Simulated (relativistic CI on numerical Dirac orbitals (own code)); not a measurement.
Sensitivity of the levels of Cf⁷⁸⁺ to α and to the nuclear radius

Computed by Dirac-Coulomb-Breit CI, separate exchange-only KLI orbitals for each configuration, derivatives by finite differences, unscaled Slater integrals, QED left out (own radial code, finite nucleus).

Configurations in the expansion (outside the closed core [Ne]): 3s2 3p6 3d2, 3s2 3p5 3d3, 3s2 3p4 3d4, 3s 3p6 3d3, 3s 3p5 3d4, 3s2 3p6 3d 4s, 3s2 3p6 3d 4p, 3s2 3p6 4s2. Levels of other configurations are missing.

With x = (α/α₀)² − 1 an excitation energy changes as ω = ω₀ + qx; K = 2q/ω₀ is the relative enhancement. Terms are leading LS components, so labels can repeat. The field-shift factor is F = δν/δ⟨r²⟩ for the transition from the lowest level.

Lowest level 3s2 3p6 3d2 3F_2.

| Level | ω₀ (cm⁻¹) | q (cm⁻¹) | K | F (GHz/fm²) |
| --- | --- | --- | --- | --- |
| 3s2 3p6 3d2 3P_0 | 288973 | 40800 | 0.282 | 6.37 |
| 3s2 3p6 3d2 3F_3 | 2216540 | 2.342e+06 | 2.11 | 235 |
| 3s2 3p6 3d2 3P_2 | 2336576 | 2.347e+06 | 2.01 | 232 |
| 3s2 3p6 3d2 1G_4 | 2375100 | 2.331e+06 | 1.96 | 237 |
| 3s2 3p6 3d2 3P_1 | 2405321 | 2.372e+06 | 1.97 | 233 |
| 3s2 3p5 3d3 3D°_2 | 3283965 | 348100 | 0.212 | 164 |
| 3s2 3p5 3d3 3P°_1 | 3368321 | 377600 | 0.224 | 165 |
| 3s2 3p5 3d3 3P°_0 | 3395074 | 368500 | 0.217 | 160 |
| 3s2 3p5 3d3 3F°_3 | 3397355 | 335600 | 0.198 | 168 |
| 3s2 3p6 3d2 3F_4 | 4522839 | 4.683e+06 | 2.07 | 469 |
| 3s2 3p6 3d2 1D_2 | 4629718 | 4.706e+06 | 2.03 | 468 |
| 3s2 3p6 3d2 1S_0 | 4904610 | 4.725e+06 | 1.93 | 479 |
| 3s2 3p5 3d3 5F°_3 | 5382629 | 2.67e+06 | 0.992 | 405 |

At this charge energies of transitions that change n are usually good to better than 1 %, and those within a shell (Δn = 0) to a few per cent.
